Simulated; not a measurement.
C3H9BSi can be A, `C[SiH]1BCC1`, or B, `CB/C=C/[SiH3]`.

Computed with an electronic-structure code on PBE0-D4/def2-TZVP structures; ΔE is electronic, products minus reactants. CBS: MP2 limit from def2 TZ/QZ plus the TZ coupled-cluster correction, frozen cores. DFT in def2-TZVPP. B3LYP here is the variant with VWN-RPA as its local correlation; programs differ in this. Each species was taken in one conformer, which may not be the lowest.

A:

Z-matrix (Å, degrees):
```
C
Si 1 1.880
H 1 1.092 2 111.0
H 1 1.093 2 110.4 3 119.8
H 1 1.092 2 111.1 3 -120.2
B 2 2.026 1 115.8 3 81.8
C 2 1.908 1 113.3 3 166.8
H 2 1.495 1 108.6 3 -61.6
C 6 1.572 2 86.2 1 93.5
H 6 1.194 2 144.5 1 -90.1
H 7 1.092 2 120.7 1 24.8
H 7 1.093 2 110.2 1 151.6
H 9 1.095 6 120.5 2 150.5
H 9 1.107 6 102.4 2 -93.3
```

B:

```xyz
14

C    -2.287   -0.676   -0.448
B    -0.878   -1.202   -0.852
C     0.456   -0.482   -0.513
C     0.560    0.483    0.415
Si    2.166    1.288    0.920
H    -2.851   -0.480   -1.370
H    -2.859   -1.460    0.061
H    -2.311    0.231    0.158
H    -0.818   -2.232   -1.471
H     1.375   -0.809   -1.002
H    -0.352    0.807    0.917
H     3.274    0.731    0.101
H     2.438    1.040    2.362
H     2.086    2.761    0.721
```

(1) Which isomer does CCSD(T)/CBS put lower? Give the gap. (Estimate.)

(2) Give E(B) − E(A) in kcal/mol with CCSD/def2-TZVPP, MP2/def2-TZVPP, HF/def2-TZVPP, CCSD(T)/def2-TZVPP, r2SCAN-D4, PBE-D4, B3LYP-D4. (Estimate.)

Largest T1 diagnostic: 0.011.

Answers

(1) The program gave: B, by 5.7 kcal/mol.

(2) The calculation gave: CCSD/def2-TZVPP -6.5, MP2/def2-TZVPP -4.8, HF/def2-TZVPP -14.0, CCSD(T)/def2-TZVPP -6.4, r2SCAN-D4 -4.3, PBE-D4 -2.5, B3LYP-D4 -9.1. None reverses the order clearly.

From PBE to PBE0 (25 % exact exchange), in def2-TZVPP and without D4, E(B) − E(A) moves by +1.5 kcal/mol. In def2-TZVPP, CCSD(T) changes the Hartree–Fock value by +7.6 kcal/mol (the triples alone add +0.1 kcal/mol) and MP2 changes it by +9.1 kcal/mol.

Wall times of runs on species here (14 atoms): PBE-D4/def2-TZVPP single point (2 runs), 3.6 to 4.2 s each; PBE0-D4/def2-TZVPP single point (2 runs), 4 to 6 s each; r2SCAN-D4/def2-TZVPP single point (2 runs), 6.5 to 8 s each; B3LYP-D4/def2-TZVPP single point (2 runs), 7 to 10 s each; PBE0-D4/def2-TZVP relaxation (2 runs), 41 to 59 s each; CCSD(T)/def2-TZVPP single point (2 runs), 4.3 to 4.6 min each. They ran on 4 threads of Arm Neoverse V1. The hosts were shared, so the times are rough. The program was a development build.
